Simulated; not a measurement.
All-electron atom: Pb in [Hg] 6p2. Calculated with a radial shooting solver on a logarithmic mesh with Libxc functionals: scalar-relativistic Kohn-Sham, PBE, spin-polarised, spherical densities, point nucleus; open shells are filled with parallel spins first (spin-orbit coupling, left out, can overturn this in heavy ions).

Normalised radial functions P(r) = r R(r), r in bohr:

r,5d up,6s down
0.002908,0.0002,0.0639
0.003413,0.0003,0.0689
0.003973,0.0004,0.0732
0.004662,0.0007,0.0770
0.005428,0.0010,0.0795
0.00637,0.0015,0.0806
0.007415,0.0023,0.0797
0.008702,0.0035,0.0758
0.01013,0.0051,0.0690
0.01189,0.0077,0.0576
0.01384,0.0113,0.0425
0.01624,0.0168,0.0218
0.01891,0.0242,-0.0022
0.02219,0.0352,-0.0309
0.02583,0.0495,-0.0598
0.03031,0.0699,-0.0887
0.03529,0.0952,-0.1108
0.04141,0.1289,-0.1231
0.04821,0.1674,-0.1195
0.05657,0.2134,-0.0954
0.06586,0.2589,-0.0521
0.07729,0.3021,0.0113
0.08998,0.3298,0.0790
0.1056,0.3328,0.1416
0.1229,0.2990,0.1740
0.1442,0.2153,0.1616
0.1679,0.0886,0.0982
0.1971,-0.0827,-0.0127
0.2294,-0.2564,-0.1316
0.2692,-0.4107,-0.2265
0.3134,-0.4886,-0.2470
0.3678,-0.4629,-0.1725
0.4282,-0.3239,-0.0225
0.5025,-0.0737,0.1701
0.585,0.2223,0.3211
0.6865,0.5361,0.3826
0.7991,0.7813,0.3164
0.9378,0.9399,0.1242
1.092,0.9803,-0.1299
1.281,0.9186,-0.4046
1.492,0.7907,-0.6138
1.75,0.6211,-0.7396
2.038,0.4579,-0.7598
2.391,0.3067,-0.6920
2.784,0.1932,-0.5724
3.267,0.1080,-0.4239
3.803,0.0561,-0.2891
4.463,0.0248,-0.1725
5.195,0.0099,-0.0936
6.097,0.0032,-0.0427
7.098,0.0009,-0.0175
8.329,0.0002,-0.0057
9.697,0.0000,-0.0017
11.38,0.0000,-0.0004

5d up: eigenvalue -21.121 eV, 2 radial nodes at r = 0.183, 0.523 bohr, <r> = 1.31 bohr, 90 % of the charge inside 2.00 bohr. 6s down: eigenvalue -11.375 eV, 5 radial nodes at r = 0.0187, 0.0753, 0.194, 0.436, 1.01 bohr, <r> = 2.30 bohr, 90 % of the charge inside 3.39 bohr.

The run behind this needed 0.41 s on one thread (processor not recorded).
